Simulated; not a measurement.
**Which method gave which barrier?**

Saddle point of C2H7AlCl2O, closed shell (CH₃AlCl₂ ([CH3][Al]([Cl])[Cl]) + CH₄O ([CH3][OH]) → CH₃AlCl₂O ([CH3][O][Al]([Cl])[Cl]) + CH₄; bonds formed: C2–H5; dative contacts that become bonds: Al1–O6; bonds broken: Al1–C2, H5–O6), PBE0-D4/def2-TZVP structure:

| atom | x (Å) | y (Å) | z (Å) |
| --- | --- | --- | --- |
| Al1 | -1.1530 | -0.0446 | 0.4332 |
| C2 | 0.3390 | -1.3074 | 1.1845 |
| Cl3 | -2.1879 | -0.8957 | -1.1913 |
| Cl4 | -2.2889 | 0.7916 | 1.9797 |
| H5 | 0.6276 | -0.1420 | 0.3735 |
| O6 | 0.2749 | 0.9084 | -0.1392 |
| C7 | 0.6695 | 1.3234 | -1.4369 |
| H8 | -0.3796 | -2.1374 | 1.1380 |
| H9 | 1.2425 | -1.7363 | 0.7379 |
| H10 | 0.5406 | -1.0887 | 2.2334 |
| H11 | 0.5135 | 0.5304 | -2.1730 |
| H12 | 1.7236 | 1.6041 | -1.4145 |
| H13 | 0.0781 | 2.1942 | -1.7252 |

Computed with an electronic-structure code (basis: def2-TZVPP, with def2-QZVPP for the basis limit); correlated methods freeze the cores. B3LYP uses VWN-RPA correlation. Extrapolation: Hartree–Fock as exp(−7.88 √X), correlation as X^−2.97. Four methods, as single points on the PBE0-D4 structures, gave these electronic barriers from the start structure: 0.642, 1.037, 1.218, 1.568 eV.

Question: The methods were, in alphabetical order, B3LYP-D4, BHLYP-D4, HF, SPW92. Which gave which? (Judge from chemistry; the calculation decides.)

Answer: The calculation gives: SPW92 0.642; B3LYP-D4 1.037; BHLYP-D4 1.218; HF 1.568 eV. For comparison, CCSD(T) at an estimated basis limit (MP2 extrapolated from triple and quadruple zeta, plus CCSD(T) − MP2 in triple zeta) gives 1.110 eV.

The T1 diagnostic stays at or below 0.010.

The step is the kind of ligand exchange by which a precursor binds to a hydroxyl group, or is hydrolysed, in atomic layer deposition of oxides.

Labels in which every atom is bracketed show which atoms are joined, not bond orders.

For scale, one of the runs: CCSD(T)/def2-TZVPP, 317 basis functions, launched by `dft run in.yaml --threads 4 --pin off --events-out ev --progress --plain --max-ram 46080MiB --backend cuda --devices 0, --max-vram 37GiB`. Hardware: 4 CPU threads of an AMD EPYC 7R13 and a share of one NVIDIA H100, shared host. Wall time 7 s; peak host memory 0.86 GiB.
